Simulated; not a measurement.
These are the eigenvalues of the occupied orbitals of an atom or ion with whole-number occupations (eV). All-electron calculation, scalar-relativistic Kohn-Sham, PBE, spin-polarised, spherical densities, point nucleus. Program: a radial shooting solver on a logarithmic mesh with Libxc functionals.

orbital  eigenvalue
1s        -101425.7
2s        -18558.65
2p        -15680.74
3s        -4581.868
3p        -3771.180
3d        -3009.065
4s        -1112.589
4p        -847.3771
4d        -560.6853
4f        -249.4884
5s        -227.0966
5p        -148.8524
5d         -62.9223
6s         -33.7398
6p         -17.4145

Which element is it, and in what charge state? The configuration may be excited. Open shells, if any, are filled with parallel spins first.

Answer. Z = 87, francium, charge +1: Fr+ in [Rn]. The list shows which subshells hold electrons but not how many an open one holds; the 1s level, -3727.3 hartree, gives Z - s = 86.3 by -(Z - s)^2/2, which with screening and relativity narrows Z to a few neighbours, and the depths of the outer levels then fix element, charge and occupations together.

The run behind this took 0.31 s of wall time on one thread (processor not recorded).
